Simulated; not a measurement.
Gas-phase electronic energies from the program, PBE0-D4/def2-TZVP geometries. CCSD(T)/CBS is the MP2 limit (def2-TZVPP, def2-QZVPP) plus CCSD(T) − MP2 in def2-TZVPP, frozen cores. This one scheme is used for every species. Functionals use def2-TZVPP. B3LYP here is the variant with VWN-RPA as its local correlation; programs differ in this. For Ge outer-core shells are correlated without core-valence functions, which leaves a few kJ/mol of doubt a bond. Scalar relativity is left out up to krypton. One conformer a species, not always the lowest.

`FC[O][GeH3]` → `[CH]F` + `[OH][GeH3]`  (formal loss of a carbene)

`FC[O][GeH3]`:

```xyz
9

F     1.732   -0.136    0.861
C     0.422   -0.381    1.245
O    -0.324   -0.804    0.187
Ge   -0.530    0.286   -1.230
H     0.447   -1.176    1.996
H     0.055    0.560    1.677
H     0.696    0.174   -2.144
H    -1.799   -0.237   -1.907
H    -0.698    1.715   -0.684
```

`[CH]F`:

Cartesian coordinates in Å:
```
C -0.165 -0.253 -0.410
F 1.004 -0.080 0.132
H -0.839 0.333 0.278
```

`[OH][GeH3]`:

Z-matrix (Å, degrees):
```
Ge
O 1 1.783
H 1 1.531 2 104.3
H 1 1.541 2 109.9 3 119.6
H 1 1.541 2 109.9 3 -119.6
H 2 0.959 1 112.7 3 180.0
```

```json
{"level": "B3LYP", "ΔE (eV)": "3.66"}
{"level": "MP2/def2-TZVPP", "ΔE (eV)": "3.93"}
```

(1) What does CCSD(T)/CBS give? (Best estimate.)

(2) What do rigid-rotor, harmonic-oscillator terms from PBE0-D4/def2-TZVP frequencies (298.15 K, 1 bar) make of the CCSD(T)/CBS value? (Best estimate.)

Largest T1 diagnostic among the species: 0.018.

Answers

(1) The program gave: +3.71 eV. The listed levels differ from it by -0.05, 0.22 eV.

(2) The calculation gave: ΔZPE = -0.26 eV, ΔH = +3.50 eV, ΔS = 168 J/(mol·K), ΔG = +2.98 eV.

From r2SCAN to r2SCAN0 (25 % exact exchange), in def2-TZVPP and without D4, ΔE moves by +0.04 eV. Leaving LDA and LC-ωPBE aside and taking each functional with its dispersion term where it has one, the values, not all of them listed here, spread over 0.37 eV, from BLYP-D4 to r2SCAN0-D4. LDA lies +0.62 eV from PBE without D4. The D4 term adds +0.10 eV with B3LYP and +0.05 eV with PBE0; it sums over pairs of atoms, weighted by their polarisabilities, and B3LYP, whose exchange is more repulsive, gets the larger term.

CCSD(T)/CBS has its own doubt, a few kJ/mol and more with outer-core shells, so smaller differences from it don't rank the levels.

Wall times of runs on species here (3 to 9 atoms): BLYP-D4/def2-TZVPP single point (3 runs), 0.35 to 1.3 s each; LC-wPBE/def2-TZVPP single point (3 runs), 0.4 to 1.7 s each; r2SCAN0-D4/def2-TZVPP single point (3 runs), 0.7 to 3 s each; PBE0-D4/def2-TZVP relaxation (3 runs), 2.2 to 19 s each; PBE0-D4/def2-TZVP vibrational analysis (3 runs), 5.5 to 74 s each; CCSD(T)/def2-QZVPP single point (2 runs), 8.5 to 29 s each. They ran on 2 to 4 threads of AMD EPYC 7B13 or Intel Xeon 6975P-C (where recorded). Some hosts were shared, and the program was a development build.
